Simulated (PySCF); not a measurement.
Finite-field polarisability of Sn- (tin, charge -1)

[Kr] 4d10 5s2 5p3, high-spin 4S determinant. Computed with PySCF 2.14 in aug-cc-pVTZ-PP with one added diffuse shell each of d, f type with ECP28MDF (6s5p5d3f, 67 functions), with a scalar-relativistic core potential. Frozen: 4s2 4p6 4d10. Energy changes in a uniform field (μhartree):

```tsv
axis	F (au)	HF	MP2	CCSD	CCSD(T)
x	0.0011	-107.092	-108.357	-109.990	-111.646
x	0.0022	-429.921	-434.886	-441.555	-448.240
```

Q: Derive α along x at CCSD(T) from the two fields.

A: With ΔE = −αF²/2 − γF⁴/24, α = −(16 ΔE(F) − ΔE(2F))/(6F²) = 184.3 bohr³.

Q: And the mean polarisability at each level?

A: HF 176.8, MP2 178.9, CCSD 181.6, CCSD(T) 184.3 bohr³.

The polarisability of an anion needs two sets of diffuse s and p functions; this basis lacks them, so these values show the method and not the converged property.
